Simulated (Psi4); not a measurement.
Someone meant to run Psi4 with MP2/STO-3G on CH6AlO4Si (SMILES [CH3][Al+][O][Si](O)(O)O), charge +1, singlet, at a GFN2-xTB geometry (such geometries of metal compounds can be far from the true shape).

The Psi4 input:
```
memory 2 GB

molecule {
1 1
Al   -1.47581541    1.10659658    0.80925124
C    -2.91231060    2.18371006    1.59694156
H    -3.31907799    1.66505913    2.47216402
H    -3.70659780    2.32977006    0.85650440
H    -2.51289459    3.15738599    1.90172817
O    -0.29509848    0.22127088    0.16181483
Si    0.98467813   -0.73833181   -0.53994015
O     0.88768608   -2.14034783    0.22000809
O     2.31536408    0.08657114   -0.22152568
O     0.61665738   -0.81031815   -2.09298762
H     0.39274116   -2.88759398   -0.10920994
H     2.86417243   -0.06934967    0.54413083
H     0.95875446   -0.20405048   -2.74654778
}

set {
  basis sto-3g
  docc [36, 1]
}

energy('mp2')
print_variables()
```

The log (banner, timings and long lists left out):

```
    SCF Algorithm Type (re)set to DF.

   => Loading Basis Set <=

    Name: STO-3G
    Role: ORBITAL
    Keyword: BASIS

Traceback (most recent call last):
  File "psi4", line 375, in <module>
  File "<string>", line 34, in <module>
  File "site-packages/psi4/driver/driver.py", line 533, in energy
  File "site-packages/psi4/driver/procrouting/proc.py", line 167, in select_mp2
  File "site-packages/psi4/driver/procrouting/proc.py", line 4366, in run_dfmp2
  File "site-packages/psi4/driver/procrouting/proc.py", line 1939, in scf_helper
  File "site-packages/psi4/driver/procrouting/proc.py", line 1438, in scf_wavefunction_factory

RuntimeError:
Fatal Error: Input DOCC array has the wrong dimensions
The most recent 5 function calls were:

psi::PsiException::PsiException(std::__cxx11::basic_string<char, std::char_traits<char>, std::allocator<char> >, char const*, int)

Printing out the relevant lines from the Psithon --> Python processed input file:
    H     0.95875446   -0.20405048   -2.74654778
    """)
    core.IO.set_default_namespace("")
    core.set_global_option("BASIS", "sto-3g")
    core.set_global_option("DOCC", [36, 1])
--> energy('mp2')
    print_variables()

!----------------------------------------------------------------------------------!
!                                                                                  !
! Fatal Error: Input DOCC array has the wrong dimensions                           !
! The most recent 5 function calls were:                                           !
! psi::PsiException::PsiException(std::__cxx11::basic_string<char,                 !
!     std::char_traits<char>, std::allocator<char> >, char const*, int)            !
!                                                                                  !
!----------------------------------------------------------------------------------!
```

Q: Find the mistake and give the fix.

A: docc doesn't fit the electrons and irreps. The program stops before any SCF cycle: `Fatal Error: Input DOCC array has the wrong dimensions`. Mend: drop docc.
```diff
   basis sto-3g
-  docc [36, 1]
 }
```
The mended run converges to -861.15429 Eh.
